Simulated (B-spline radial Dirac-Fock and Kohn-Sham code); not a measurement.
# Magnetic form factor of the 4f shell of Cf⁴⁶⁺

System: the Cf⁴⁶⁺ ion, configuration [Kr] 4d10 4f6.

Input of the calculation (task.json; shells as n, l, electrons):

```json
{"items": [{
  "Z": 98,
  "q": 46,
  "cfg": [[1, 0, 2], [2, 0, 2], [2, 1, 6], [3, 0, 2], [3, 1, 6], [3, 2, 10], [4, 0, 2], [4, 1, 6], [4, 2, 10], [4, 3, 6]],
  "A": 251,
  "rrms": 5.8435,
  "do": ["scatter"],
  "s": [0.0, 0.05, 0.1, 0.15, 0.2, 0.25, 0.3, 0.35, 0.4, 0.45, 0.5, 0.6, 0.7, 0.8, 0.9, 1.0, 1.1, 1.2, 1.4, 1.6, 1.8, 2.0, 2.5, 3.0, 3.5, 4.0, 5.0, 6.0],
  "pz": [0, 0.1, 0.2, 0.3, 0.4, 0.5, 0.6, 0.8, 1.0, 1.2, 1.4, 1.6, 1.8, 2.0, 2.5, 3.0, 4.0, 5.0, 7.0, 10.0, 15.0, 20.0, 30.0, 40.0, 60.0, 100.0],
  "hv_scatter": [1000, 2000, 8047.8, 30000, 50000, 100000, 500000, 1000000]
}]}
```

Launch: `python xray_run.py task.json out`

Level of theory: Dirac-Fock orbitals of the configuration average with a finite nucleus; a radial atomic solver. ⟨j_K⟩ is the integral of the 4f radial density with the spherical Bessel function j_K(4πsr), s = sin θ/λ.

| s (Å⁻¹) | ⟨j0⟩ | ⟨j2⟩ | ⟨j4⟩ | ⟨j6⟩ |
| --- | --- | --- | --- | --- |
| 0 | 1.0000 | 0.0000 | 0.0000 | 0.0000 |
| 0.05 | 0.9983 | 0.0007 | 0.0000 | 0.0000 |
| 0.1 | 0.9934 | 0.0026 | 0.0000 | 0.0000 |
| 0.15 | 0.9852 | 0.0059 | 0.0000 | 0.0000 |
| 0.2 | 0.9739 | 0.0104 | 0.0000 | 0.0000 |
| 0.25 | 0.9595 | 0.0161 | 0.0001 | 0.0000 |
| 0.3 | 0.9422 | 0.0228 | 0.0002 | 0.0000 |
| 0.35 | 0.9221 | 0.0306 | 0.0004 | 0.0000 |
| 0.4 | 0.8995 | 0.0394 | 0.0006 | 0.0000 |
| 0.45 | 0.8744 | 0.0489 | 0.0010 | 0.0000 |
| 0.5 | 0.8472 | 0.0591 | 0.0015 | 0.0000 |
| 0.6 | 0.7872 | 0.0810 | 0.0030 | 0.0001 |
| 0.7 | 0.7214 | 0.1042 | 0.0052 | 0.0002 |
| 0.8 | 0.6518 | 0.1275 | 0.0083 | 0.0003 |
| 0.9 | 0.5803 | 0.1499 | 0.0125 | 0.0006 |
| 1 | 0.5089 | 0.1707 | 0.0176 | 0.0011 |
| 1.1 | 0.4391 | 0.1891 | 0.0238 | 0.0018 |
| 1.2 | 0.3723 | 0.2044 | 0.0308 | 0.0028 |
| 1.4 | 0.2520 | 0.2250 | 0.0470 | 0.0059 |
| 1.6 | 0.1534 | 0.2317 | 0.0645 | 0.0105 |

Radial moments of the shell: ⟨r²⟩ = 0.08963, ⟨r⁴⟩ = 0.01277, ⟨r⁶⟩ = 0.002660 in powers of bohr.
